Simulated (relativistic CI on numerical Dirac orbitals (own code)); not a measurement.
## What each ingredient does to the levels of Sg80+

Base calculation: Dirac-Coulomb-Breit CI, orbitals from a KLI potential per configuration, QED by a radiative potential, unscaled Slater integrals.

Configuration list (outside the closed core [Ne]): 3s²3p⁶3d⁸, 3s²3p⁵3d⁹, 3s²3p⁴3d¹⁰, 3s3p⁶3d⁹, 3p⁶3d¹⁰, 3s3p⁵3d¹⁰, 3s²3p⁶3d⁷4s, 3s²3p⁶3d⁷4p, 3s²3p⁴3d⁹4s, 3s²3p⁶3d⁷4d, 3s²3p⁵3d⁸4s, 3s²3p⁶3d⁷4f, 3s²3p⁴3d⁹4p, 3s²3p⁶3d⁶4s², 3s²3p⁵3d⁸4p, 3s²3p⁴3d⁹4d. Levels of other configurations are missing.

The lowest level and the first level of each name with at least 55 % of one term (blank where a level has no safe partner in the second run):

| Level | Base (eV) | Shift (eV) |
| --- | --- | --- |
| 3s²3p⁶3d⁸ ³F4 | 0.00 | 0.00 |
| 3s²3p⁶3d⁸ ¹S0 | 49.95 | +2.10 |
| 3s²3p⁶3d⁸ ³F3 | 368.77 | -0.17 |
| 3s²3p⁶3d⁸ ¹G4 | 390.23 | -0.15 |
| 3s²3p⁶3d⁸ ³P1 | 394.43 | +0.29 |
| 3s²3p⁶3d⁸ ³F2 | 748.96 | -0.02 |
| 3s²3p⁶3d⁸ ³P0 | 789.05 | +1.19 |
| 3s²3p⁵3d⁹ ³F°4 | 962.34 | +0.11 |
| 3s²3p⁵3d⁹ ³D°3 | 1004.34 | +0.83 |
| 3s²3p⁵3d⁹ ¹P°1 | 1022.65 | +1.60 |
| 3s²3p⁵3d⁹ ³P°0 | 1368.78 | +0.78 |
| 3s²3p⁴3d¹⁰ ³P2 | 1977.64 | -0.22 |
| 3s²3p⁴3d¹⁰ ¹S0 | 2011.59 | -1.79 |
| 3s²3p⁵3d⁹ ³F°2 | 3347.00 | +0.40 |
| 3s3p⁶3d⁹ ³D3 | 3429.75 | -0.55 |
| 3s3p⁶3d⁹ ¹D2 | 3450.37 | +1.06 |
| 3s3p⁶3d⁹ ³D1 | 3804.37 | -0.53 |
| 3s²3p⁴3d¹⁰ ³P1 | 3986.71 | -0.75 |
| 3s²3p⁴3d¹⁰ ¹D2 | 4008.52 | -9.53 |
| 3s²3p⁶3d⁷4s ⁵F4 | 4108.84 | +0.13 |
| 3s²3p⁶3d⁷4s ³H6 | 4129.21 | -0.15 |
| 3s²3p⁶3d⁷4s ¹H5 | 4133.09 | +0.04 |

At this charge energies of transitions that change n are usually good to better than 1 %, and those within a shell (Δn = 0) to a few per cent.

(1) One thing was changed in a second run, which moved the levels as shown. Which?
A. Breit term removed
B. configuration mixing switched off
C. QED terms removed
D. non-relativistic limit

Results:

(1) B. Configuration mixing switched off. Without mixing, levels that were pushed by configurations of the same parity and J return to their single-configuration places.

LS names give the leading component of a level, which can be under half, so a name can repeat, a term be missing and a line seem to break the LS rules.

Of two timed runs behind this, the shorter took 0.79 s of wall time and the longer 0.82 s, on one thread (processor not recorded).
